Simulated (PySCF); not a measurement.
Job file and geometry (Å, from GFN2-xTB) of an NMR shielding run on `C1(CBC(=C)F)=CC=CS1`, C₇H₈BFS, GIAO PBE0/pcSseg-1 NMR shielding, non-relativistic, gas phase (PySCF 2.14.0, density-fitted response routines); density fitting, a coarse starting grid and PySCF grid level 2 are the driver's defaults:

```
$ OMP_NUM_THREADS=1 python probes_run.py task.json out

{"job": {"kind": "nmr", "xc": "PBE0", "basis": "pcSseg-1"}, "charge": 0, "multiplicity": 1}
C     -2.987967     0.750001     0.493668
C     -2.019873     0.205050    -0.241658
F     -1.779590     0.799415    -1.450859
B     -1.163993    -1.037673     0.123674
C     -0.030312    -1.524147    -0.851472
C      0.974236    -0.640479    -0.181060
C      1.277249     0.662593    -0.464346
C      2.257518     1.204647     0.391240
C      2.684214     0.317832     1.327710
S      1.896636    -1.202643     1.182534
H     -3.551274     1.604576     0.156038
H     -3.232124     0.339834     1.455035
H     -1.328364    -1.544772     1.163660
H      0.264774    -2.567978    -0.784561
H     -0.135087    -1.238955    -1.895972
H      0.820255     1.208680    -1.270079
H      2.629182     2.210445     0.309978
H      3.415760     0.459890     2.098155
```

**Question.** Write the output of this run.

**Answer.** 
```
coarse grid: 16360 points
cycle   1  E = -793.6167747973  dE =  1.599e+00  |g| = 5.323e-01  |ddm| = 4.147e+00
cycle   2  E = -793.5848820154  dE =  3.189e-02  |g| = 6.820e-01  |ddm| = 9.760e-01
cycle   3  E = -793.6750742811  dE = -9.019e-02  |g| = 1.121e-01  |ddm| = 6.445e-01
cycle   4  E = -793.6781165217  dE = -3.042e-03  |g| = 4.030e-02  |ddm| = 1.716e-01
cycle   5  E = -793.6785139776  dE = -3.975e-04  |g| = 1.459e-02  |ddm| = 5.086e-02
cycle   6  E = -793.6785592250  dE = -4.525e-05  |g| = 3.956e-03  |ddm| = 1.434e-02
cycle   7  E = -793.6785626078  dE = -3.383e-06  |g| = 1.070e-03  |ddm| = 4.422e-03
final grid: 155992 points
cycle   8  E = -793.7456475919  dE = -4.267e-05  |g| = 1.103e-02  |ddm| = 3.971e-02
cycle   9  E = -793.7456168661  dE =  3.073e-05  |g| = 1.575e-02  |ddm| = 2.491e-02
cycle  10  E = -793.7456769399  dE = -6.007e-05  |g| = 1.753e-03  |ddm| = 1.692e-02
cycle  11  E = -793.7456777475  dE = -8.076e-07  |g| = 4.658e-04  |ddm| = 2.427e-03
cycle  12  E = -793.7456777964  dE = -4.886e-08  |g| = 1.568e-04  |ddm| = 5.038e-04
cycle  13  E = -793.7456778009  dE = -4.542e-09  |g| = 4.198e-05  |ddm| = 1.490e-04
cycle  14  E = -793.7456778013  dE = -3.988e-10  |g| = 1.784e-05  |ddm| = 6.058e-05
converged SCF energy = -793.7456778013

GIAO shielding tensors (ppm)
atom      isotropic    diamagn.    paramagn.     s11        s22        s33       span
  0 C       57.605     255.329    -197.724    -56.956     76.593    153.178    210.133
  1 C       -0.054     253.421    -253.475   -113.186     40.596     72.428    185.614
  2 F      278.381     478.248    -199.868    156.636    280.026    398.480    241.844
  3 B       59.889     190.896    -131.007     22.454     39.125    118.088     95.634
  4 C      157.734     249.055     -91.322    126.270    156.307    190.624     64.354
  5 C       52.728     266.316    -213.587    -24.178     55.895    126.468    150.646
  6 C       46.371     250.407    -204.036    -41.619     35.890    144.842    186.462
  7 C       53.343     254.167    -200.824    -26.823     37.075    149.775    176.598
  8 C       46.970     263.018    -216.047    -40.806     40.574    141.143    181.949
  9 S      241.907    1057.773    -815.866     74.827    275.865    375.029    300.202
 10 H       25.672      29.025      -3.353     21.990     24.897     30.128      8.137
 11 H       26.137      30.552      -4.415     22.714     25.528     30.169      7.455
 12 H       26.401      31.178      -4.777     23.103     25.548     30.552      7.449
 13 H       28.695      29.827      -1.132     23.392     27.782     34.912     11.521
 14 H       28.175      31.021      -2.846     23.999     26.911     33.616      9.617
 15 H       24.270      33.549      -9.279     20.719     24.042     28.049      7.330
 16 H       24.501      30.846      -6.345     21.496     25.086     26.921      5.425
 17 H       24.349      30.792      -6.443     21.674     23.826     27.546      5.872
```

Size and cost of the density-fitted run: 217 basis functions, 53 s wall time on 1 thread of an Arm Neoverse V1, shared host; peak memory 1 GiB.
